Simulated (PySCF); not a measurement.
Species: C₃H₇ClGe.
Cartesian coordinates in Å at the PBE0-D3(BJ)/def2-SVP level; atoms count from 1:
```xyz
12
C3H7ClGe angstrom
Cl    -0.899    1.103   -2.827
Ge    -0.863    0.746   -0.684
C     -0.540   -1.106   -0.106
C      0.550   -0.544    0.843
C      0.892    0.826    0.202
H     -2.045    1.534   -0.091
H     -0.108   -1.673   -0.944
H     -1.338   -1.704    0.355
H      0.124   -0.388    1.847
H      1.420   -1.210    0.968
H      1.141    1.646    0.890
H      1.686    0.745   -0.556
```

Level of theory: PBE0-D3(BJ)/def2-SVP geometry optimisation, gas phase (PySCF).

Masses are those of the commonest isotopes; rigid-rotor values at the optimised geometry. The values belong to one conformer with, in the numbering `[Cl:1][GeH:2]1[CH2:3][CH2:4][CH2:5]1`, Cl1–Ge2–C3–C4 130°, Ge2–C3–C4–C5 -21°, C3–C4–C5–Ge2 21°, Cl1–Ge2–C5–C4 -130°.

(1) Give the principal moments of inertia and the rotational constants in cm⁻¹.

(2) Classify the top.

(3) Is it planar, by Δ = Ic − Ia − Ib?

(4) Give the other two planar moments, Paa and Pbb, and the rms extents of the mass along the axes.

(5) List the rotational levels J(Ka,Kc) to J = 2 (MHz).

(6) Predict some low-J microwave lines.

(7) Estimate the classical rotational partition function at 25 K, 100 K and 500 K.

## Answers

(1) Ia = 84.90, Ib = 304.27, Ic = 316.98 u·Å²; 505379 MHz·u·Å²/I gives 5953, 1661 and 1594 MHz, that is A = 0.19856, B = 0.05540, C = 0.05318 cm⁻¹.

(2) A near-prolate asymmetric top: κ = (2 × 1661 − 5953 − 1594)/(5953 − 1594) = -0.97.

(3) Not planar: Δ = Ic − Ia − Ib = -72.19 u·Å². For a rigid frame Δ = −2 Σ m c², so Σ m c² = 36.09 u·Å² lies off the ab plane: 9.78 from hydrogen and 26.32 from heavier atoms. The atom farthest from that plane is 1.96 Å away.

(4) Paa = Σ m a² = (Ib + Ic − Ia)/2 = 268.18 and Pbb = Σ m b² = (Ia + Ic − Ib)/2 = 48.81 u·Å². With the mass M = 151.94 u, the rms extents √(P/M) along a, b and c are 1.33, 0.57, 0.49 Å.

(5) Above 0(0,0):
J = 1: 1(0,1) 3255, 1(1,1) 7547, 1(1,0) 7613
J = 2: 2(0,2) 9765, 2(1,2) 13991, 2(1,1) 14191, 2(2,1) 27065, 2(2,0) 27066

(6) The dipole components are |μa| = 2.26 D, |μb| = 0.00 D, |μc| = 0.41 D; the mirror of this Cs structure is the ac plane, so μb vanishes by symmetry and there are no b-type lines. The squared components, which scale the intensities, stand as 1.00 : 0.03 (a : c). Some lines, for components of 0.1 D or more:

```
type  branch         J(Ka,Kc)    MHz  lower level (cm⁻¹)
   c       Q  2(1,2) ← 2(0,2)   4226               0.326
   a       R  2(1,2) ← 1(1,1)   6444               0.252
   a       R  2(1,1) ← 1(1,0)   6577               0.254
   c       R  1(1,0) ← 0(0,0)   7613               0.000
   a       R  3(2,2) ← 2(2,1)   9766               0.903
   a       R  3(2,1) ← 2(2,0)   9769               0.903
   c       Q  4(2,3) ← 4(1,3)  12643               1.241
   a       R  4(2,2) ← 3(2,1)  13028               1.229
   c       R  2(2,0) ← 1(1,0)  19453               0.254
   c       Q  4(3,2) ← 4(2,2)  21616               1.663
   c       R  3(3,0) ← 2(2,0)  31390               0.903
   c       R  3(3,1) ← 2(2,1)  31391               0.903
   c       R  4(3,1) ← 3(2,1)  34644               1.229
   c       R  4(3,2) ← 3(2,2)  34648               1.229
   c       R  4(4,0) ← 3(3,0)  43296               1.950
```

(7) Point group Cs, symmetry number σ = 1; q = (√π/σ)·√((kT/h)³/(ABC)), k/h = 20836.6 MHz/K: 5310 at 25 K, 42500 at 100 K, 475000 at 500 K.

Whether it is a minimum is left open (no frequencies). These are rigid-rotor constants of the computed structure; measured ground-state constants (B0) also hold zero-point vibration. Quadrupole hyperfine structure (35Cl) is left out.

Time: 78 s; peak memory 0.50 GiB. Hardware: one thread of an Arm Neoverse V1, on a shared host. This is the geometry optimisation.
